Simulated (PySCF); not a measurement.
## [Ra(NH3)3]2+ at several levels of theory

Computed with PySCF 2.14.0 (density fitting, no spin-orbit coupling) at the geometry relaxed with PBE0:

```xyz
13
[Ra(NH3)3]2+ (singlet)
Ra    0.0000    0.0000    0.0000
N     2.9124   -0.0002    0.0000
H     3.3487   -0.4646    0.8043
H     3.3487   -0.4646   -0.8043
H     3.3477    0.9290    0.0000
N    -1.4560    2.5223    0.0000
H    -1.2720    3.1324    0.8043
H    -1.2720    3.1324   -0.8043
H    -2.4784    2.4346    0.0000
N    -1.4563   -2.5221    0.0000
H    -2.0767   -2.6678    0.8043
H    -2.0767   -2.6678   -0.8043
H    -0.8693   -3.3637    0.0000
```

| level | basis | state | HOMO (eV) | gap (eV) | charge on Ra1 (e) | dipole about the centre of mass (D) | largest force component (eV/Å) |
| --- | --- | --- | --- | --- | --- | --- | --- |
| PBE0 | Ra CRENBL with ECP78, N def2-SVP, H def2-SVP | singlet | -16.88 | 8.10 | 1.52 | 0.00 | 0.00 |
| TPSSh | the same | singlet | -16.05 | 7.08 | 1.51 | 0.00 | 0.15 |
| PBE0 | Ra CRENBL with ECP78, N def2-TZVP, H def2-TZVP | singlet | -16.99 | 8.19 | 1.73 | 0.00 | 0.50 |

Charges are Mulliken's, which hang on the basis. The relaxation used the grid (50, 194), these runs (75, 302) or, all-electron (x2c bases, spin-free X2C Hamiltonian), (99, 590).

Task: What does CAM-B3LYP with Ra CRENBL with ECP78, N def2-SVP, H def2-SVP give here?

Result: state singlet, HOMO (eV) -18.30, gap (eV) 10.16, charge on Ra1 (e) 1.52, dipole about the centre of mass (D) 0.00, largest force component (eV/Å) 0.05. Time: 15 s on 2 threads of Arm Neoverse N1 (shared host), from an already converged density.

In the first row's basis the gap widens with exact exchange: 7.1 to 8.1 eV for TPSSh, PBE0 (a fixed share); 10.2 eV for CAM-B3LYP (rising or full at long range).

A frequency check found unstable modes (4, the lowest at -48 cm⁻¹), so the relaxed geometry is probably a saddle point.
